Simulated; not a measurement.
Computed with an electronic-structure code on PBE0-D4/def2-TZVP structures; ΔE is electronic, products minus reactants. CBS: MP2 limit from def2 TZ/QZ plus the TZ coupled-cluster correction, frozen cores. DFT in def2-TZVPP. B3LYP here is the variant with VWN-RPA as its local correlation; programs differ in this. HSE06 is defined as in plane-wave codes. For Ge, Se outer-core shells are correlated without core-valence functions, which leaves a few kJ/mol of doubt a bond. Scalar relativity is left out up to krypton. Each species was taken in one conformer, which may not be the lowest. Close contacts that the SMILES don't draw, and that count in the energies: Cl···Al 2.59 Å in `[OH][Al]([F])[CH2]Cl`; Se···Al 2.74 Å in `[OH][Al]([F])[CH2][SeH]`.

Consider the redistribution: `[F][Ge]([F])([Cl])[SeH]` + `[OH][Al]([F])[CH2]Cl` → `[F][Ge]([F])([Cl])[Cl]` + `[OH][Al]([F])[CH2][SeH]`.

Question: Is it downhill or uphill in electronic energy at CCSD(T)/CBS, and by how much? (An estimate is asked.)

Answer: Computed: Downhill: ΔE = -9.1 kcal/mol.

Question: What do these levels give: revPBE-D4, BLYP-D4, r2SCAN-D4, B97M-V, B3LYP-D4, r2SCANh-D4, HSE06-D4, PBE-QIDH, B3LYP, HSE06, LC-ωPBE, CCSD/def2-SVP? (Estimate.)

Answer: Computed: revPBE-D4 -7.9, BLYP-D4 -6.8, r2SCAN-D4 -8.9, B97M-V -10.0, B3LYP-D4 -7.5, r2SCANh-D4 -9.1, HSE06-D4 -8.6, PBE-QIDH -9.9, B3LYP -7.2, HSE06 -8.5, LC-ωPBE -9.0, CCSD/def2-SVP -10.1 kcal/mol.

Largest T1 diagnostic among the species: 0.012.

In def2-TZVPP, CCSD(T) changes the Hartree–Fock value by −0.9 kcal/mol (the triples alone add −0.0 kcal/mol) and MP2 changes it by −1.6 kcal/mol. From PBE to PBE0 (25 % exact exchange), in def2-TZVPP and without D4, ΔE moves by −0.9 kcal/mol.

Wall-clock times of runs on species here (5 to 9 atoms): revPBE-D4/def2-TZVPP single point (4 runs), 1.3 to 2.9 s each; LC-wPBE/def2-TZVPP single point (3 runs), 1.7 to 3.6 s each; CCSD(T)/def2-SVP single point (4 runs), 1.9 to 8.5 s each; CCSD(T)/def2-TZVPP single point (4 runs), 26 s to 3.6 min each. They ran on 2 to 4 threads of Arm Neoverse V1 or Arm Neoverse V2 (where recorded). Some hosts were shared, and the program was a development build.
